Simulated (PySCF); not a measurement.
**Finite-field polarisability of P (phosphorus, neutral)**

[Ne] 3s2 3p3, high-spin 4S determinant. Computed with PySCF 2.14 in dyall-av3z (19s12p3d2f, 84 functions), with no relativity, point nucleus. Frozen: [Ne]. Energy changes in a uniform field (μhartree):

```csv
axis,F (au),HF,MP2,CCSD,CCSD(T)
x,0.0028,-99.457,-98.030,-97.799,-98.052
x,0.0056,-398.070,-392.378,-391.449,-392.468
```

(1) Derive α along x at CCSD(T) from the two fields.

(2) And the mean polarisability at each level?

Answers

(1) With ΔE = −αF²/2 − γF⁴/24, α = −(16 ΔE(F) − ΔE(2F))/(6F²) = 25.01 bohr³.

(2) HF 25.37, MP2 25.00, CCSD 24.94, CCSD(T) 25.01 bohr³. Reference: 25 ± 1 bohr³ (recommended; Schwerdtfeger and Nagle, table of static dipole polarizabilities (2023 update)).

Cost: the PySCF run behind this took 19 s of wall time on one thread of Arm Neoverse V1. The host was shared with other jobs. Work shared with other runs, such as the integrals, isn't counted.
